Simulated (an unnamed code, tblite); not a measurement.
Cost and result up the ladder for RuCp2 (C10H10Ru) (21 atoms). Total charge 0; singlet. Geometry: PBE-D4/def2-SVP.

```tsv
atom	x (Å)	y (Å)	z (Å)
Ru1	0.000	0.000	0.000
C2	2.017	0.674	0.482
C3	1.893	-0.726	0.801
C4	0.867	-0.865	1.804
C5	0.356	0.449	2.104
C6	1.067	1.400	1.287
H7	2.720	1.111	-0.238
H8	2.486	-1.541	0.367
H9	0.541	-1.805	2.267
H10	-0.427	0.685	2.835
H11	0.920	2.487	1.287
C12	-1.866	0.761	-0.833
C13	-2.035	-0.624	-0.471
C14	-1.106	-1.404	-1.249
C15	-0.362	-0.501	-2.091
C16	-0.832	0.837	-1.834
H17	-2.434	1.607	-0.427
H18	-2.754	-1.017	0.258
H19	-0.993	-2.495	-1.215
H20	0.416	-0.784	-2.811
H21	-0.474	1.751	-2.324
```

The unnamed code on 4 threads of Intel Xeon Platinum 8488C on a shared host. Times are rough, summed over both states, and most runs start from the orbitals of an earlier one. B2PLYP/def2-TZVP serves as the yardstick here, not as an exact answer. The other state is a triplet at its own geometry.

In the def2 sets Ru takes a core potential; there is no spin–orbit coupling. The xTB rows come from tblite. Correlated methods freeze 10 core orbitals; core or outer-core shells of Ru are correlated, in sets that lack core-valence functions.

Run but left out: HF/STO-3G, MP2/def2-SVP (triplet: ⟨S²⟩ 2.22 to 2.37, where a pure state has 2.00).

Correlated methods converge slowly with the basis.

xTB has no spin-polarisation term.

```json
{"level": "GFN1-xTB", "functions": "69"}
{"level": "GFN2-xTB", "functions": "59"}
{"level": "PBE-D4/def2-TZVP (with forces)", "functions": "410", "wall time": "23 s"}
{"level": "r2SCAN-D4/def2-TZVP (with forces)", "functions": "410", "wall time": "40 s"}
{"level": "PBE0-D4/def2-TZVP", "functions": "410", "wall time": "61 s"}
{"level": "B2PLYP/def2-TZVP", "functions": "410", "wall time": "76 s"}
```

(1) Estimate what each level gives for the triplet − singlet (eV).

Answers

(1) 
| level | triplet − singlet (eV) | difference from B2PLYP/def2-TZVP (eV) | remarks |
| --- | --- | --- | --- |
| GFN1-xTB | 2.08 | -0.68 | – |
| GFN2-xTB | 1.55 | -1.20 | – |
| PBE-D4/def2-TZVP (with forces) | 2.72 | -0.04 | – |
| r2SCAN-D4/def2-TZVP (with forces) | 2.55 | -0.20 | – |
| PBE0-D4/def2-TZVP | 2.59 | -0.17 | – |
| B2PLYP/def2-TZVP | 2.76 | 0.00 | test for broken spin undecided (singlet) |
